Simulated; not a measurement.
Breaking a bond: OBe, triplet (an excited spin state: the ground state is a singlet).

Method: full CI/cc-pVDZ, frozen core.

Problem. Relative to R = 1.48 Å, what are the energies at R = 1.25, 1.34, 2.37, 2.86 Å?

Solution. 28.9 kcal/mol at 1.25 Å, 9.9 kcal/mol at 1.34 Å, 58.5 kcal/mol at 2.37 Å, 67.2 kcal/mol at 2.86 Å.

The scan ran from 1.16 to 4.01 Å; beyond the distances shown full CI changes its symmetry label.
